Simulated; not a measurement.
C2H6FGaO (`[CH3][GaH][O]CF`). The species carries charge 0 and has multiplicity 1. The structure was optimised at the PBE0-D4/def2-TZVP level. It is one conformer, not always the lowest.

```xyz
11

C     1.216    0.980   -0.758
Ga   -0.205   -0.254   -1.279
O    -1.067   -1.149    0.047
C    -0.915   -0.808    1.349
F    -1.178    0.552    1.536
H     1.854    0.525    0.003
H     0.768    1.873   -0.316
H     1.832    1.277   -1.608
H    -0.769   -0.684   -2.666
H    -1.640   -1.350    1.966
H     0.106   -0.962    1.726
```

(1) What is the dipole moment at r2SCAN/def2-TZVPP? (Estimate.)

(2) And with PBE, B3LYP, ωB97M-V? (Estimate.)

(3) Give the Mulliken charges with r2SCAN, ωB97M-V, PBE in def2-TZVPP. (Best estimate.)

Results:

(1) The calculation gave: 1.82 D, with components (1.72, -0.04, -0.60) D in this frame, pointing from negative to positive charge.

(2) The calculation gave: PBE 1.76 D, B3LYP 1.86 D, ωB97M-V 1.86 D.

(3) The calculation gave: 
```csv
atom,r2SCAN,ωB97M-V,PBE
C1,-0.32,-0.48,-0.37
Ga2,0.41,0.41,0.32
O3,-0.41,-0.40,-0.32
C4,0.29,0.14,0.14
F5,-0.27,-0.26,-0.23
H6,0.07,0.12,0.10
H7,0.09,0.13,0.11
H8,0.08,0.13,0.11
H9,-0.04,0.00,-0.02
H10,0.05,0.11,0.10
H11,0.03,0.09,0.07
```

B3LYP here is the variant with VWN-RPA as its local correlation; programs differ in this.

All numbers were calculated with an electronic-structure code.

Wall times of runs on this molecule (11 atoms): PBE0-D4/def2-TZVPP single point, 3.9 s; wB97M-V/def2-TZVPP single point, 14 s; PBE0-D4/def2-TZVP relaxation, 87 s. They ran on 4 threads of Arm Neoverse V1. The hosts were shared, and the program was a development build.
